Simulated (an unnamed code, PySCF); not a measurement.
Energy difference R1 → P1, each structure at its B3LYP-D3(BJ)/def2-TZVP stationary point, reached from a drawn start; harmonic modes at that level show minima.
R1, ClH7OSn2 (SMILES Cl.[SnH3][O][SnH3]) (charge 0, multiplicity 1):
```xyz
11

O      0.106    -0.164    -0.211
Sn    -1.762    -0.480     0.414
H     -1.816    -2.114     0.891
H     -2.762    -0.117    -0.917
H     -1.984     0.601     1.723
Sn     1.522     1.101     0.390
H      0.871     2.672     0.209
H      2.829     0.775    -0.648
H      1.832     0.728     2.030
H      0.464    -1.088    -1.419
Cl     0.699    -1.915    -2.460
```
P1, ClH7OSn2 (SMILES [Cl][SnH3].[OH][SnH3]) (charge 0, multiplicity 1):
```tsv
atom	x (Å)	y (Å)	z (Å)
Sn	-0.9495	-1.6296	1.0423
H	-1.2153	-3.2483	1.5546
H	-1.7015	-1.3608	-0.4571
H	-1.3125	-0.5638	2.3171
Cl	1.4027	-1.6312	0.6964
Sn	0.9054	1.3593	-1.2958
H	0.4818	2.8379	-2.0540
H	0.6303	0.0180	-2.3010
H	2.4631	1.4437	-0.6064
O	-0.4378	1.1072	0.1700
H	-0.2668	1.6676	0.9339
```

P less R. No zero-point or thermal terms; no spin–orbit coupling. One arrangement of each flexible species, with no search for the lowest. No counterpoise correction.

Codes used: the unnamed code with Gaussian orbitals; PySCF for the D3/D4 terms. Each number belongs to the level named beside it. Elements past Kr take the def2 small-core potentials, without spin–orbit coupling.

One of these levels gives -0.636 eV for the reaction energy. Which one is it?
A. B97M-V/def2-TZVPPD
B. HF/def2-SVPD
C. r2SCAN-D4/def2-TZVPPD

A, B97M-V/def2-TZVPPD. The others give -0.755 (HF/def2-SVPD), -0.547 (r2SCAN-D4/def2-TZVPPD)
